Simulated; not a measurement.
Reactions of `CCCC(=O)CCC`.

Isolated molecules relaxed with PBE0-D4/def2-TZVP; ΔE leaves out vibrations. CCSD(T)/CBS is the MP2 limit (def2-TZVPP, def2-QZVPP) plus CCSD(T) − MP2 in def2-TZVPP, frozen cores. This one scheme is used for every species. DFT in def2-TZVPP. Triplets are unrestricted, without spin–orbit coupling. Scalar relativity is left out up to krypton. Each species was taken in one conformer, which may not be the lowest.

```csv
reaction,HF/CBS(def2) (kcal/mol),PBE-D4 (kcal/mol)
`CCCC(=O)CCC` + `C[NH][Al]([Cl])[Cl]` → `CC[N](C)[Al]([Cl])[Cl]` + `CCCC(C)=O`,8.0,5.1
`CCCC(=O)CCC` + H₂ → `CCCC(C)=O` + `CC`,-19.4,-13.5
`CCCC(=O)CCC` + CH₃OH → `CCCOC` + `CCCC=O`,9.3,12.3
`CCCC(=O)CCC` → `CCCC(=O)CC` + `[CH2]` (triplet),69.6,105.8
`CCCC(=O)CCC` + `OBCCl` → `COBCCl` + `CCCC(=O)CC`,11.9,15.3
`CCCC(=O)CCC` + `O[CH2][ZnH]` → `CO[CH2][ZnH]` + `CCCC(=O)CC`,4.6,7.4
`CCCC(=O)CCC` + `C=CS` → `C=C(S)CC` + `CCCC(C)=O`,-1.7,-3.3
`CCCC(=O)CCC` + CH₄ → `CCCC(=O)CC` + `CC`,1.4,2.6
`CCCC(=O)CCC` + `C=C([SiH3])[SiH3]` → `CC=C([SiH3])[SiH3]` + `CCCC(=O)CC`,-0.8,-3.5
`CCCC(=O)CCC` + CH₃OH → `CCCC(=O)OC` + `CCC`,-17.1,-15.5
```

Give the CCSD(T)/CBS values in the same order. (Best estimate.)

The calculation gave: 6.1, -13.3, 13.6, 104.8, 15.8, 7.6, -3.2, 2.8, -1.9, -13.3 kcal/mol.

Largest T1 diagnostic: 0.014, for `O[CH2][ZnH]`.

Wall times of runs on species here (2 to 22 atoms): PBE-D4/def2-TZVPP single point (22 runs), 0.1 to 15 s each on 2 to 4 threads, plus one NVIDIA H100 GPU for 5 of the runs; PBE0-D4/def2-TZVP vibrational analysis (14 runs), 0.15 s to 3.7 min each on 2 to 4 threads. They ran on various AMD EPYC, Arm Neoverse and Intel Xeon processors (where recorded). Some hosts and some GPUs were shared, so the times are rough. The program was a development build.
